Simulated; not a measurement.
The gradient vanishes at this geometry of H2S2Si2 (point group C1).

```xyz
6

Si    -0.2539     2.2962    -0.6716
S     -1.4626    -1.3725     1.0122
S      1.4430     0.8892     0.3647
Si    -0.6640     0.1994    -0.1960
H     -1.1545    -2.3794     0.1552
H      2.1948     0.4215    -0.6726
```
Charge 0, spin multiplicity 1.

### Question
A frequency calculation with PBE/def2-TZVP, restricted follows. What does it show?

### Answer
Minimum. Modes (cm⁻¹): 46, 124, 172, 213, 355, 379, 569, 628, 697, 711, 2493, 2577. Another start of this set ends 64.3 kcal/mol lower at this level (bonds 2 H–Si, 4 S–Si; C2v).
